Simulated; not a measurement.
Question: Coulomb parameter of the 4d shell of neutral technetium in the model configuration [Kr] 4d6 5s1, as a second difference U = [E(n + 0.5) + E(n - 0.5) - 2 E(n)] / (0.5)^2 with all orbitals relaxed. "Bare": the charge of the atom changes with n. "Screened": the 5s shell takes up the change at fixed total charge, which measures U(4d,4d) + U(5s,5s) - 2 U(4d,5s). Calculated with a radial shooting solver on a logarithmic mesh with Libxc functionals: scalar-relativistic Kohn-Sham, PBE, spin-unpolarised, spherical densities, finite nucleus; Fermi nuclear charge, rms radius 4.4112 fm. Estimate both.

Answer: U(bare) = 8.341 eV, U(screened by 5s) = 1.168 eV, against the Slater integral F0(4d,4d) = 13.685 eV with frozen orbitals. The step up makes a negative ion, whose loosely bound charge lowers the bare value.

Time and hardware: 5 timed runs behind this needed 0.08 to 0.12 s of wall time each (median 0.08 s), on one thread (processor not recorded).
